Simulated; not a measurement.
Reactions of `FC(F)[SiH2][SiH3]`.

Gas-phase electronic energies from the program, PBE0-D4/def2-TZVP geometries. CBS: MP2 limit from def2 TZ/QZ plus the TZ coupled-cluster correction, frozen cores. This one scheme is used for every species. No spin–orbit coupling; open shells (•) take unrestricted orbitals. One conformer a species, not always the lowest.

(1) Order these by ΔE at CCSD(T)/CBS, lowest first. (Estimate.)
A. `FC(F)[SiH2][SiH3]` → `F[CH]F`• + `[SiH2][SiH3]`•
B. `FC(F)[SiH2][SiH3]` + H₂O → `OC(F)[SiH2][SiH3]` + H–F
C. `FC(F)[SiH2][SiH3]` + `FCS` → `FC([SiH3])S` + `FC(F)[SiH3]`
D. `FC(F)[SiH2][SiH3]` → `FC(F)[SiH3]` + `[SiH2]`
E. `FC(F)[SiH2][SiH3]` → `[CH]F` + `F[SiH2][SiH3]`
F. `FC(F)[SiH2][SiH3]` + H₂ → `FCF` + `[SiH3][SiH3]`
G. `FC(F)[SiH2][SiH3]` + `C[CH2][Al]([OH])[F]` → `[OH][Al]([F])[CH2][SiH3]` + `C[SiH2]C(F)F`
H. `FC(F)[SiH2][SiH3]` → `C[SiH](F)[SiH2]F`

Largest T1 diagnostic: 0.018, for `[CH]F`.

## Answers

(1) H (-101.9 kcal/mol), G (-16.3 kcal/mol), F (-12.5 kcal/mol), B (-1.6 kcal/mol), C (+4.7 kcal/mol), E (+46.7 kcal/mol), D (+57.3 kcal/mol), A (+81.1 kcal/mol).

Wall times of runs on species here: PBE0-D4/def2-TZVP vibrational analysis (15 runs), 0.15 s to 2.3 min each. They ran on 2 to 4 threads of various AMD EPYC and Arm Neoverse processors (where recorded). Some shared hosts; development build.
